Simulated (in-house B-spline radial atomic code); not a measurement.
Whole-atom quantities along the 92-electron series, configuration [Rn] 5f6. Breit and QED terms are first order and not part of the total energy; the density at the nucleus is averaged over the nuclear charge. Computed with a B-spline radial code for spherical atoms: Dirac-Hartree-Fock, average of the configuration, finite nuclei.

```
  ion    Z  E/Z² (Eh)  Σ<r²> (bohr²)  n(0)/Z³ (bohr⁻³)  Lamb diamagnetic shielding (ppm)  repulsion over attraction  Breit energy (eV)  self-energy (eV)  vacuum polarisation (eV)  Dirac less non-relativistic energy (Eh)
 Pu2+   94    -3.3562         56.662            7.6195                           14511.9                    0.13681            1076.65           1012.65                   -246.58                                 -2647.31
 Am3+   95    -3.3773         50.664            8.0094                           14789.8                     0.1357            1119.31           1061.28                   -262.65                                 -2786.33
 Cm4+   96    -3.3986         46.153            8.5144                           15072.8                    0.13452            1163.43           1112.18                    -280.1                                 -2932.38
 Bk5+   97          ?              ?                 ?                                 ?                          ?                  ?                 ?                         ?                                        ?
 Cf6+   98          ?              ?                 ?                                 ?                          ?                  ?                 ?                         ?                                        ?
 Es7+   99    -3.4631         36.748            9.9456                           15948.3                    0.13077            1304.33              1279                   -338.84                                 -3409.75
 Fm8+  100    -3.4848         34.421            10.459                           16250.7                    0.12947            1354.35           1339.74                   -361.03                                 -3583.34
 Md9+  101    -3.5067          32.36            11.041                           16559.5                    0.12815            1406.02           1403.35                   -384.89                                 -3765.07
No10+  102    -3.5288         30.517            11.663                           16874.6                    0.12681            1459.38           1470.01                    -410.4                                 -3955.05
Lr11+  103    -3.5509         28.856            12.266                           17195.7                    0.12545            1514.42           1539.88                   -437.42                                 -4153.13
Rf12+  104          ?              ?                 ?                                 ?                          ?                  ?                 ?                         ?                                        ?
Db13+  105     -3.596         25.974             13.73                           17861.2                    0.12269            1630.12           1690.53                    -497.9                                  -4577.7
Sg14+  106    -3.6188         24.714            14.542                           18205.8                    0.12129            1690.86            1771.9                   -531.43                                 -4804.57
Bh15+  107    -3.6419         23.555            15.412                           18558.9                    0.11987            1753.63           1857.73                   -567.39                                 -5041.78
Hs16+  108    -3.6652         22.484            16.376                           18921.4                    0.11844            1818.55           1947.22                   -606.15                                 -5290.09
Mt17+  109    -3.6887         21.491            17.266                           19291.3                    0.11701             1885.5           2040.74                   -646.96                                 -5548.43
```

**Question.** Fill in the row of Bk5+.

**Answer.** E/Z² (Eh): -3.42; Σ<r²> (bohr²): 42.491; n(0)/Z³ (bohr⁻³): 8.9731; Lamb diamagnetic shielding (ppm): 15359.7; repulsion over attraction: 0.1333; Breit energy (eV): 1208.91; self-energy (eV): 1165.36; vacuum polarisation (eV): -298.45; Dirac less non-relativistic energy (Eh): -3084.56.

**Question.** Fill in the row of Cf6+.

**Answer.** E/Z² (Eh): -3.4415; Σ<r²> (bohr²): 39.406; n(0)/Z³ (bohr⁻³): 9.4328; Lamb diamagnetic shielding (ppm): 15651.2; repulsion over attraction: 0.13205; Breit energy (eV): 1255.85; self-energy (eV): 1220.92; vacuum polarisation (eV): -317.94; Dirac less non-relativistic energy (Eh): -3243.46.

**Question.** Fill in the row of Rf12+.

**Answer.** E/Z² (Eh): -3.5734; Σ<r²> (bohr²): 27.349; n(0)/Z³ (bohr⁻³): 12.973; Lamb diamagnetic shielding (ppm): 17524.7; repulsion over attraction: 0.12408; Breit energy (eV): 1571.33; self-energy (eV): 1613.3; vacuum polarisation (eV): -466.62; Dirac less non-relativistic energy (Eh): -4360.7.

**Question.** With what power of Z does the column «vacuum polarisation (eV)» change over this range?

**Answer.** A fit of the logarithm of its size against log Z from Z = 94 to 109 has slope 6.51.

Time and hardware: 32 timed runs behind this took 0.09 to 2.7 s of wall time each (median 0.91 s), on one thread (processor not recorded).
